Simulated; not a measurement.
A set of 12 reactions (redistribution), with CCSD(T)/CBS values in kJ/mol:

```csv
reaction,ΔE
`CN[SiH2]F` + `CN([SiH3])[SiH2]O` → `CN([SiH3])[SiH2]F` + `CN[SiH2]O`,1.5
`N[SiH]1BO1` + `N[SiH](Cl)[GeH3]` → `[GeH3][SiH]1BO1` + `N[SiH](N)Cl`,-9.2
`N=[C]([SiH3])[GeH3]` + `BS[SiH3]` → `B[S][GeH3]` + `N=C([SiH3])[SiH3]`,4.6
`CB([SiH3])Cl` + `FCOBO[SiH3]` → `[SiH3]OBO[SiH3]` + `CB(Cl)CF`,-163.4
`O[SiH2]S[SiH](O)O` + `O[SiH](F)CS` → `O[SiH](O)S[SiH](O)O` + `F[SiH2]CS`,0.2
`CN[Si](F)(F)NC` + `[NH2][Al]([OH])[SH]` → `CN[Si](N)(F)F` + `C[NH][Al]([OH])[SH]`,3.0
`C[Si]1(F)CS1` + `O=C([SiH3])O[SiH3]` → `F[Si]1([SiH3])CS1` + `CC(=O)O[SiH3]`,1.9
`[SiH3]NPS` + `N#C[SiH2][GaH2]` → `S[PH][GaH2]` + `N#C[SiH2]N[SiH3]`,-103.8
`B[SiH](F)OC` + `CN1C[SiH2]1` → `BN1C[SiH2]1` + `CO[SiH](C)F`,-255.9
`BB(F)OC` + `CB(N)Cl` → `COB(N)F` + `BB(C)Cl`,16.0
`CC[Si]CC` + `CSSB(O)O` → `CC[Si]SC` + `CCSB(O)O`,-103.1
`[CH3][Y]([NH2])[F]` + `[NH2][In]([F])[Br]` → `[NH2][Y]([F])[F]` + `[CH3][In]([NH2])[Br]`,-194.3
```

Program: an electronic-structure code. Geometries: PBE0-D4/def2-TZVP. ΔE: electronic, gas phase. CBS: MP2 limit from def2 TZ/QZ plus the TZ coupled-cluster correction, frozen cores. This one scheme is used for every species. Functionals use def2-TZVPP. B3LYP here is the variant with VWN-RPA as its local correlation; programs differ in this. Elements past krypton have def2 core potentials. For Br, Ga, Ge, In, Y outer-core shells are correlated without core-valence functions, which leaves a few kJ/mol of doubt a bond. Scalar relativity is left out up to krypton. Each species was taken in one conformer, which may not be the lowest. Close contacts that the SMILES don't draw, and that count in the energies: Ga···S 2.53 Å in `S[PH][GaH2]`.

Problem. Give the mean, mean absolute and largest difference (level minus CCSD(T)/CBS, kJ/mol) for: B3LYP-D4, ωB97M-V, B2PLYP, PBE, r2SCAN, PBE0, HF/def2-TZVPP, CCSD/def2-TZVPP, CCSD(T)/def2-TZVPP, MP2/def2-QZVPP, SCS-MP2/def2-QZVPP, HF/CBS(def2), MP2/CBS(def2), CCSD/CBS(def2). (Best estimate.)

Solution. The program gave:
| level | mean | mean absolute | largest |
| --- | --- | --- | --- |
| B3LYP-D4 | 1.0 | 2.8 | 15.7 |
| ωB97M-V | 0.6 | 2.5 | 7.5 |
| B2PLYP | -0.2 | 1.8 | 7.8 |
| PBE | 3.0 | 5.4 | 22.8 |
| r2SCAN | -1.1 | 2.9 | -6.7 |
| PBE0 | 1.2 | 4.1 | 14.8 |
| HF/def2-TZVPP | -0.5 | 5.5 | 16.8 |
| CCSD/def2-TZVPP | 0.4 | 1.1 | 3.9 |
| CCSD(T)/def2-TZVPP | 0.4 | 1.2 | 4.2 |
| MP2/def2-QZVPP | -2.3 | 3.7 | -9.3 |
| SCS-MP2/def2-QZVPP | -0.8 | 2.1 | -8.4 |
| HF/CBS(def2) | -0.6 | 5.6 | 18.4 |
| MP2/CBS(def2) | -2.4 | 3.9 | -10.5 |
| CCSD/CBS(def2) | -0.1 | 1.0 | -3.4 |

The largest T1 diagnostic in the set is 0.016, for `O=C([SiH3])O[SiH3]` (customary mark 0.02).

CCSD(T)/CBS is a level of theory with its own doubt, and the functionals carry their triple-zeta basis error, so these figures describe this set and don't rank the functionals.

Wall times of runs on species here (6 to 15 atoms): PBE0-D4/def2-TZVPP single point (48 runs), 0.95 to 10 s each on 2 to 4 threads, plus one NVIDIA H100 GPU for 5 of the runs; B97M-V/def2-TZVPP single point (35 runs), 2.5 to 33 s each on 2 to 4 threads; wB97M-V/def2-TZVPP single point (48 runs), 3.1 to 20 s each on 2 to 4 threads, plus one NVIDIA H100 GPU for 5 of the runs; MP2/def2-QZVPP single point (46 runs), 4.3 to 53 s each on 2 to 4 threads, plus one NVIDIA H100 GPU for 5 of the runs; PBE0-D4/def2-TZVP relaxation (48 runs), 8.5 s to 4.2 min each on 2 to 4 threads, plus one NVIDIA H100 GPU for 6 of the runs; PBE0-D4/def2-TZVP vibrational analysis (35 runs), 36 s to 10 min each on 2 to 4 threads. They ran on various AMD EPYC, Arm Neoverse and Intel Xeon processors (where recorded). Some hosts and some GPUs were shared with other jobs. The program was a development build.
